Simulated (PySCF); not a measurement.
# Multinuclear NMR of C₅H₁₄OSi₃

Numbering as in the mapped SMILES `[SiH3:1]/[CH:2]=[CH:3]/[Si@@H:4]([O:5][SiH3:6])[CH:7]1[CH2:8][CH2:9]1` (H(Xn): hydrogen on atom n). Ha(C8), Ha(C9) are cis to Si4 on the ring; Hb(C8), Hb(C9) are trans to Si4 on the ring.

- GFN2-xTB structure
- NMR shieldings at PBE0/pcSseg-1/GIAO
- run in PySCF 2.14
- isolated molecule, fast rotation and ring inversion assumed for equivalent nuclei, relativity neglected, one conformer

Problem. Where does $^{29}$Si resonate?

Solution. 
```json
{"atoms": "Si4", "environment": "silicon bonded to 2 C, O, H", "σ (ppm)": "370.6", "δ (ppm)": "-24.7"}
{"atoms": "Si6", "environment": "silicon bonded to O, 3 H", "σ (ppm)": "392.1", "δ (ppm)": "-42.3"}
{"atoms": "Si1", "environment": "silicon bonded to C, 3 H", "σ (ppm)": "420.5", "δ (ppm)": "-65.7"}
```

Shieldings were converted by a linear fit to measured shifts: $^{29}$Si (scatter 8.9 ppm rms, 25.8 ppm with the 6 outliers that the fit left out vs TMS, solution or neat liquid). A few per cent of atoms miss by over 2 rms, more outside the fitted compound classes.

On a 500 MHz spectrometer $^{29}$Si resonates near 99.3 MHz, so 1 ppm is 99.3 Hz.

Problem. Predict the $^{17}$O NMR data.

Solution. 
```json
{"atoms": "O5", "environment": "oxygen bonded to 2 Si", "σ (ppm)": "331.6", "δ (ppm)": "-35.4"}
```

Shieldings were converted by a linear fit to measured shifts: $^{17}$O: δ = 266.70 − 0.911σ (rms 10.7 ppm, 155 shifts, 12.2 ppm with the 3 outliers that the fit left out vs liquid water, solution or neat liquid). A few per cent of atoms miss by over 2 rms, more outside the fitted compound classes.

On a 400 MHz spectrometer $^{17}$O resonates near 54.2 MHz, so 1 ppm is 54.2 Hz.

Time and hardware: the PBE0/pcSseg-1 NMR shielding run behind this (23 atoms in its input) took 2.3 min of wall time on one thread of Arm Neoverse N1, with a peak memory of 1.1 GiB. The host was shared with other jobs, which can slow a run.
